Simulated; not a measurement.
Input:

```yaml
crystal:
  periodic: [false, false, false]
  atoms:
    - { symbol: Zr, position_ang: [0.0, 0.0, 0.0] }
    - { symbol: Cl, position_ang: [0.0, 0.0, 2.87] }
    - { symbol: F, position_ang: [1.8671, 0.0, -0.6593] }
    - { symbol: F, position_ang: [-0.9326, 1.6157, -0.6593] }
    - { symbol: F, position_ang: [-0.9326, -1.6157, -0.6593] }
    - { symbol: O, position_ang: [-2.2491, 0.0, 0.7473] }
    - { symbol: H, position_ang: [-2.7942, -0.6297, 0.1759] }
    - { symbol: H, position_ang: [-1.5726, 0.0, 2.002] }
basis:
  gaussian: { orbitals: def2-SVP }
hamiltonian:
  xc: pbe
relax:
  f_tol: 0.15
  max_steps: 25
  restrain:
    - { distance: [0, 5], at: 3.27, k: 30.0 }
    - { distance: [7, 1], at: 2.57, k: 30.0 }
    - { distance: [0, 1], at: 2.52, k: 30.0 }
    - { distance: [7, 5], at: 1.01, k: 30.0 }
```

Launched with:

```bash
$ dft run input.yaml --threads 4 --pin off --max-ram 5120MiB --backend cpu --events-out ev --progress --plain --runs-dir out
```

Hardware: 4 threads of Arm Neoverse N1 (shared host).

**Question.** Roughly how long does this run take, and how much memory?

**Answer.** 26 s, with a peak of 0.17 GiB, for 10 ionic steps.
